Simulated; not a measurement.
Excited configurations of Md XXXVIII: one electron is placed in a higher orbital outside [Kr] 4d10 4f14 5s2 5p1. The ground configuration is [Kr] 4d10 4f14 5s2 5p2. Calculated with a radial shooting solver on a logarithmic mesh with Libxc functionals: Dirac Kohn-Sham, PBE, spin-unpolarised, spherical densities, finite nucleus; open shells fill j = l - 1/2 first; Fermi nuclear charge, rms radius 5.89 fm (estimated from 0.836 A^(1/3) + 0.57 fm). Excitation = E - E(ground); binding = E(ion) - E, where the ion is the core of charge +38; n* = 38/sqrt(2 binding) in atomic units. These energies are relativistic, and a one-electron ion of charge +38 with no core already has n* below n in this formula (Dirac formula, point nucleus: 5f5/2 4.993, 6s1/2 5.966, 6p1/2 5.966, 6f5/2 5.992, 7s1/2 6.965). The quantum defect is therefore taken as that value minus n*, so that it holds no relativistic shift of the bare ion.

5f5/2: excitation (eV) 457.25; binding (eV) 1002.6; quantum defect 0.566; <r> (bohr) 0.6225
6s1/2: excitation (eV) 528.20; binding (eV) 931.64; quantum defect 1.373; <r> (bohr) 0.8425
6p1/2: excitation (eV) 570.91; binding (eV) 888.93; quantum defect 1.264; <r> (bohr) 0.8591
6f5/2: excitation (eV) 797.25; binding (eV) 662.59; quantum defect 0.547; <r> (bohr) 1.020
7s1/2: excitation (eV) 832.95; binding (eV) 626.90; quantum defect 1.367; <r> (bohr) 1.247

The Delta-SCF ionisation energy is 1459.8 eV (NIST Atomic Spectra Database: 1430 eV, theoretical). Self-interaction in the functional shifts the binding energies and quantum defects, so they are the method's values and not measured ones. Spin polarisation and multiplet splitting are left out, so open shells lie too high by an amount that depends on their filling.

Beside tabulated values, note that spin-unpolarised runs miss the spin-polarisation part of the exchange energy of open shells.

Time and hardware: 7 timed runs behind this needed 0.13 to 0.15 s of wall time each (median 0.14 s), on one thread (processor not recorded).
